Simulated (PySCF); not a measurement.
Several molecules and their computed UV-vis stick spectra, shuffled. Level of theory: TDDFT B3LYP/def2-SVPD, vertical, gas phase, core orbitals frozen in the response (PySCF 2.14.0, density-fitted response routines). Geometries: GFN2-xTB; one conformer of each isolated species. Triplets are in the Tamm–Dancoff approximation.

A. `CCC1=C[SiH2]C=C1F`
B. `C#C[C@]1(CC[SiH2]C1)F`
C. `C#C[C@@H]1C[SiH2][C@@H](F)C1`

Lowest singlet levels (six at most, fewer where fewer were computed) with oscillator strengths:

1. 4.35 eV (f 0.046); 5.72 eV (f 0.001); 5.79 eV (f 0.008); 5.98 eV (f 0.001); 6.15 eV (f 0.074); 6.45 eV (f 0.017); T1 2.76 eV
2. 6.56 eV (f 0.003); 6.68 eV (f 0.010); 6.70 eV (f 0.010); 6.98 eV (f 0.016); 7.02 eV (f 0.052); 7.13 eV (f 0.037); T1 5.50 eV
3. 6.24 eV (f 0.001); 6.72 eV (f 0.004); 6.99 eV (f 0.006); 7.09 eV (f 0.017); 7.38 eV (f 0.080); 7.47 eV (f 0.019); T1 5.40 eV

Problem. Which spectrum belongs to which structure?

Solution. 1 = A, 2 = C, 3 = B.
- A: S1 at 4.35 eV, HOMO→LUMO (98%); Löwdin shares by element: HOMO carbon 82% or more (atoms not listed hold the other 18%); LUMO carbon 70% or more (atoms not listed hold the other 30%); HOMO -6.49 and LUMO -1.63 eV.
- B: S1 at 6.24 eV, HOMO→LUMO (64%), HOMO→LUMO+2 (29%); Löwdin shares by element: HOMO carbon 81% or more (atoms not listed hold the other 19%); LUMO carbon 32% or more, silicon 14%, fluorine 7% (atoms not listed hold the other 47%); HOMO -7.70 and LUMO -0.03 eV.
- C: S1 at 6.56 eV, HOMO-1→LUMO (19%), HOMO→LUMO+2 (15%), HOMO→LUMO+1 (15%); Löwdin shares by element: HOMO carbon 84% or more (atoms not listed hold the other 16%); LUMO silicon 33%, hydrogen 21% or more, carbon 9% or more (atoms not listed hold the other 36%); HOMO -7.52 and LUMO 0.06 eV.

Cost: 3 timed runs behind this (TDDFT B3LYP/def2-SVPD; inputs of 17 atoms) took 46 s to 2.6 min of wall time each, on one thread of Arm Neoverse N1 or Intel Xeon at 2.5 GHz (where recorded). Some hosts were shared with other jobs, which can slow a run.
